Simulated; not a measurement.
Input and output for InCp* (C10H15In).

```yaml
crystal:
  periodic: [false, false, false]
  atoms:
    - {symbol: In, position_ang: [-0.010674, -0.006656, -2.456349]}
    - {symbol: C, position_ang: [-2.060858, -1.775832, 0.113479]}
    - {symbol: C, position_ang: [-0.927973, -0.799470, -0.023891]}
    - {symbol: C, position_ang: [0.473899, -1.129946, -0.029217]}
    - {symbol: C, position_ang: [1.050236, -2.510747, 0.100973]}
    - {symbol: C, position_ang: [1.221189, 0.101338, -0.036877]}
    - {symbol: C, position_ang: [2.712921, 0.228442, 0.083408]}
    - {symbol: C, position_ang: [0.280887, 1.192740, -0.035754]}
    - {symbol: C, position_ang: [0.627163, 2.649132, 0.086213]}
    - {symbol: C, position_ang: [-1.047398, 0.635846, -0.027316]}
    - {symbol: C, position_ang: [-2.327404, 1.410275, 0.105125]}
    - {symbol: H, position_ang: [-2.296336, -1.977343, 1.182750]}
    - {symbol: H, position_ang: [-1.826875, -2.754746, -0.350966]}
    - {symbol: H, position_ang: [-2.994065, -1.401090, -0.352855]}
    - {symbol: H, position_ang: [2.066363, -2.580847, -0.335996]}
    - {symbol: H, position_ang: [0.421116, -3.275838, -0.396999]}
    - {symbol: H, position_ang: [1.138334, -2.815248, 1.168096]}
    - {symbol: H, position_ang: [3.094301, 1.147592, -0.405053]}
    - {symbol: H, position_ang: [3.032550, 0.276509, 1.148658]}
    - {symbol: H, position_ang: [3.243132, -0.632769, -0.370217]}
    - {symbol: H, position_ang: [1.591698, 2.891476, -0.403514]}
    - {symbol: H, position_ang: [0.723755, 2.956362, 1.151823]}
    - {symbol: H, position_ang: [-0.147181, 3.301400, -0.364908]}
    - {symbol: H, position_ang: [-2.249512, 2.423095, -0.338242]}
    - {symbol: H, position_ang: [-2.609944, 1.548645, 1.172958]}
    - {symbol: H, position_ang: [-3.179306, 0.897670, -0.385338]}
basis:
  gaussian: {orbitals: def2-SVPD}
magnetization: {spin_polarized: true, initial_magnetization: 2}
hamiltonian: {xc: {name: r2SCAN50}}
output: {forces: true}
```

```sh
$ dft run in.yaml --threads 2 --pin off --events-out ev --progress --plain --max-ram 22528MiB --backend cuda --devices 0, --max-vram 18GiB
```

It prints (some lines left out):

```
Functional definition: r2SCAN50
3631 factors; integrals over basis functions are off by at most 9.5e-4 eV
mean field evaluation 1: about -15750.5271 eV, gradient 5.1e1 eV
mean field evaluation 2: about -15655.6689 eV, gradient 1.2e2 eV
mean field evaluation 4: about -15768.9035 eV, gradient 1.4e1 eV
mean field evaluation 8: about -15770.4622 eV, gradient 1.6e0 eV
mean field evaluation 16: about -15771.2464 eV, gradient 1.1e0 eV
mean field evaluation 32: about -15771.1682 eV, gradient 2.3e0 eV
mean field evaluation 64: about -15771.1567 eV, gradient 5.8e-1 eV
mean field -15771.26361561 eV, -579.5832477271 hartree, gradient 4.0e-8 eV, S^2 2.085229; 6 other end points of the search recorded, 0 dependent functions left out
reference -15771.26363114 eV, -579.5832482978 hartree; 49, 47 occupied and 303, 305 virtual orbitals, 3631 factors
Total energy: -15771.26363114 eV, -579.5832482978 hartree
Atom 0 at    -0.010674    -0.006656    -2.456349 Å, force     0.051111     0.045647    -2.411624 eV/Å
Atom 1 at    -2.060858    -1.775832     0.113479 Å, force    -0.012092    -0.012333    -0.209165 eV/Å
Atom 2 at    -0.927973    -0.799470    -0.023891 Å, force     0.104347     0.107377     1.621384 eV/Å
Atom 3 at     0.473899    -1.129946    -0.029217 Å, force     1.265577     1.249799     0.090115 eV/Å
Atom 4 at     1.050236    -2.510747     0.100973 Å, force     0.097263    -0.277728    -0.004983 eV/Å
Atom 5 at     1.221189     0.101338    -0.036877 Å, force     0.038294    -2.881826     0.914195 eV/Å
Atom 6 at     2.712921     0.228442     0.083408 Å, force     0.105323     0.065353    -0.167358 eV/Å
Atom 7 at     0.280887     1.192740    -0.035754 Å, force    -2.829383     0.465794     0.928313 eV/Å
Atom 8 at     0.627163     2.649132     0.086213 Å, force     0.079098     0.092605    -0.167838 eV/Å
Atom 9 at    -1.047398     0.635846    -0.027316 Å, force     1.407930     1.043797     0.084638 eV/Å
Atom 10 at    -2.327404     1.410275     0.105125 Å, force    -0.261393     0.138158    -0.002716 eV/Å
Atom 11 at    -2.296336    -1.977343     1.182750 Å, force     0.268769     0.231150    -0.582072 eV/Å
Atom 12 at    -1.826875    -2.754746    -0.350966 Å, force    -0.026056     0.634313     0.212503 eV/Å
Atom 13 at    -2.994065    -1.401090    -0.352855 Å, force     0.623566    -0.117872     0.213197 eV/Å
Atom 14 at     2.066363    -2.580847    -0.335996 Å, force    -0.624218     0.099128     0.226433 eV/Å
Atom 15 at     0.421116    -3.275838    -0.396999 Å, force     0.351352     0.520894     0.233426 eV/Å
Atom 16 at     1.138334    -2.815248     1.168096 Å, force    -0.080386     0.236587    -0.615154 eV/Å
Atom 17 at     3.094301     1.147592    -0.405053 Å, force    -0.334249    -0.536800     0.214460 eV/Å
Atom 18 at     3.032550     0.276509     1.148658 Å, force    -0.335791    -0.029920    -0.570712 eV/Å
Atom 19 at     3.243132    -0.632769    -0.370217 Å, force    -0.432351     0.479042     0.254205 eV/Å
Atom 20 at     1.591698     2.891476    -0.403514 Å, force    -0.579651    -0.252279     0.214724 eV/Å
Atom 21 at     0.723755     2.956362     1.151823 Å, force    -0.080248    -0.327045    -0.570983 eV/Å
Atom 22 at    -0.147181     3.301400    -0.364908 Å, force     0.409982    -0.498897     0.252380 eV/Å
Atom 23 at    -2.249512     2.423095    -0.338242 Å, force     0.007255    -0.630561     0.229211 eV/Å
Atom 24 at    -2.609944     1.548645     1.172958 Å, force     0.218264    -0.117969    -0.616069 eV/Å
Atom 25 at    -3.179306     0.897670    -0.385338 Å, force     0.567685     0.273586     0.229488 eV/Å
Dipole moment:     0.031368     0.025570     1.142541 e Å
```

Run time 32 s (2 threads of AMD EPYC 7R13 on a shared host and a share (18 GiB) of an NVIDIA H100 80GB HBM3), peak host memory 1.3 GiB.

In the def2 sets In takes a core potential; there is no spin–orbit coupling.
